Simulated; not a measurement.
Ni(C5H4Et)2 (C₁₄H₁₈Ni). Charge 0, multiplicity 3. Geometry PBE-D4/def2-SVP.

Cartesian coordinates in Å:
```
C -2.062 0.468 0.550
C -3.185 0.800 -0.393
C -4.511 1.070 0.336
C -1.187 1.406 1.199
C -0.301 0.682 2.062
C -0.625 -0.710 1.957
C -1.710 -0.840 1.030
C 2.062 -0.468 -0.549
C 3.169 -0.868 0.386
C 4.488 -1.162 -0.346
C 1.758 0.865 -0.991
C 0.674 0.801 -1.926
C 0.301 -0.575 -2.073
C 1.158 -1.355 -1.229
Ni 0.007 0.028 0.003
H -2.906 1.687 -1.000
H -3.319 -0.035 -1.113
H -4.413 1.921 1.040
H -4.828 0.188 0.928
H -5.324 1.312 -0.380
H -1.190 2.493 1.044
H 0.491 1.115 2.685
H -0.125 -1.531 2.487
H -2.187 -1.780 0.723
H 3.329 -0.062 1.134
H 2.856 -1.765 0.964
H 4.839 -0.272 -0.907
H 4.362 -1.985 -1.079
H 5.288 -1.455 0.364
H 2.265 1.779 -0.654
H 0.205 1.654 -2.432
H -0.502 -0.961 -2.712
H 1.124 -2.445 -1.107
```

LC-ωPBE has ω = 0.4 bohr⁻¹. Single mean-field runs in def2-TZVP are fitted with def2-universal-jkfit. Another isomer (triplet) lies 0.27 eV lower at PBE0-D4/def2-TZVP; other spin states weren't run for this one.

Estimate the α-spin orbital energies around the gap (eV) with PBE-D4/def2-SVP, PBE-D4/def2-TZVP, r2SCAN-D4/def2-TZVP, PBE0-D4/def2-SVP, LC-ωPBE/def2-TZVP.


```csv
orbital,PBE-D4/def2-SVP,PBE-D4/def2-TZVP,r2SCAN-D4/def2-TZVP,PBE0-D4/def2-SVP,LC-ωPBE/def2-TZVP
HOMO−9,-7.78,-7.84,-8.14,-9.46,-12.16
HOMO−8,-7.34,-7.40,-7.93,-9.30,-12.10
HOMO−7,-7.22,-7.27,-7.78,-9.23,-12.03
HOMO−6,-6.03,-6.10,-6.50,-8.96,-11.52
HOMO−5,-5.90,-6.01,-6.35,-8.59,-11.18
HOMO−4,-5.76,-5.85,-6.34,-8.57,-11.17
HOMO−3,-5.75,-5.84,-6.29,-7.14,-9.85
HOMO−2,-5.74,-5.82,-6.00,-6.85,-9.48
HOMO−1,-3.60,-3.67,-4.01,-5.13,-7.44
HOMO,-3.52,-3.58,-3.90,-5.00,-7.29
LUMO,0.27,-0.01,0.32,1.09,2.69
LUMO+1,0.38,0.15,0.33,1.27,3.14
LUMO+2,0.42,0.20,0.51,1.40,3.21
LUMO+3,0.59,0.40,0.66,1.54,3.44
LUMO+4,0.71,0.45,0.92,1.65,3.73
LUMO+5,1.25,0.71,1.36,2.14,3.73
β HOMO,-5.00,-5.11,-5.33,-6.56,-8.95
β LUMO,-2.42,-2.52,-2.19,-0.90,1.01
```

Wall times with 33 atoms in the input: PBE-D4/def2-SVP single point, 5.5 s; r2SCAN-D4/def2-TZVP single point, 7 s; LC-wPBE/def2-TZVP single point, 7.5 s; PBE-D4/def2-TZVP single point, 7.5 s; PBE0-D4/def2-SVP single point, 8 s. They ran on one NVIDIA H100 GPU, with 2 threads of AMD EPYC 7R13. Launch command: `dft run in.yaml --threads 2 --pin off --events-out ev --progress --plain --max-ram 22528MiB --backend cuda --devices 0, --max-vram 18GiB`. This isn't a like-for-like benchmark. The hosts and some GPUs were shared with other jobs. The program was a development build.
